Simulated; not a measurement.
The numbers below are computed, except where a source is named.
Coulomb parameter of the 4d shell of neutral niobium in the model configuration [Kr] 4d3.5 5s1.5, as a second difference U = [E(n + 0.5) + E(n - 0.5) - 2 E(n)] / (0.5)^2 with all orbitals relaxed. "Bare": the charge of the atom changes with n. "Screened": the 5s shell takes up the change at fixed total charge, which measures U(4d,4d) + U(5s,5s) - 2 U(4d,5s). Code: a radial shooting solver on a logarithmic mesh with Libxc functionals. Model: Dirac Kohn-Sham, PBE, spin-unpolarised, spherical densities, point nucleus; open shells are shared between the two j in proportion to 2j + 1. Estimate both.

Answer. U(bare) = 7.523 eV, U(screened by 5s) = 0.893 eV. The step up makes a negative ion, whose loosely bound charge lowers the bare value.

Run times: 5 timed runs behind this took 0.12 to 0.13 s of wall time each (median 0.13 s), on one thread (processor not recorded).
